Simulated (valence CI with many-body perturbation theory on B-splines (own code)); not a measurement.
Lr82+ in brief

Level of theory: configuration interaction combined with many-body perturbation theory (CI+MBPT): three valence electrons over a frozen Dirac-Fock core [Ar], a basis of 9 s, 9 p, 10 d, 8 f, 5 g, 3 h, 1 i functions for each j, with the one-electron correlation potential Σ1 (screened to all orders), the two-electron term Σ2, the three-electron term Σ3, Breit, model QED; selected single and double excitations, second order for the rest (own B-spline code, finite nucleus).

No measured spectrum was set against this ion. As an estimate, large intervals hold to a few tenths of a per cent, small ones and those within an open d or f shell to about a per cent. The list stops below the first excitations out of the core. Only levels of the ground parity were solved; by the run's estimate the other parity begins above the list, which can be wrong where configurations are misplaced.

Levels are named by their leading jj configuration (3d3/2^4 stands for four electrons in 3d with j = 3/2), which in mixed levels can hold well under half, so a name can repeat and another be missing.

Rates and lifetimes use the calculated energies. Strong lines usually hold to 10 to 20 %, long lifetimes can be off by a factor of two.

**Question.** What is the ground level?

**Answer.** (3d3/2^3) J=3/2, composition 44 % 3d3 2D + 37 % 3d3 4F + 13 % 3d3 2P, g = 0.752.

**Question.** How well does LS coupling describe the low levels?

**Answer.** Among the lowest 6 levels the leading LS term, summed over configurations, holds 52 % on average. For single configurations the figures are 52 % in LS and 100 % in jj coupling. Terms mix most in the J = 3/2 level at 343.11 eV, where the leading one holds 38 %.

**Question.** What is the ionisation energy?

**Answer.** 11685 eV; NIST lists 11680 ± 170 eV (theoretical).

The calculation behind this took 32 s on one thread of Arm Neoverse V1. The host was shared with other jobs.
